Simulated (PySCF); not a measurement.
Ligand series L-Cu-X. Isolated molecules, 0 K electronic values unless said otherwise. One relaxed conformer stands for each flexible species; it need not be the lowest. Multiplicities are imposed; where one is given, others were not computed.

Calculation: TPSSh-D3(BJ)/def2-TZVP // TPSS-D3(BJ)/def2-SVP (PySCF). 

```csv
species,charge on the central atom (Mulliken) (e),HOMO (eV),HOMO–LUMO gap (eV)
"L = NH3, X = H ([Cu(NH3)(H)])",-0.39,-4.96,4.28
"L = NH3, X = OH ([Cu(NH3)(OH)])",0.15,-4.70,3.82
"L = H2O, X = H ([Cu(H2O)(H)])",-0.24,-5.20,4.04
"L = C2H4, X = OH ([Cu(C2H4)(OH)])",0.23,-6.05,4.04
```
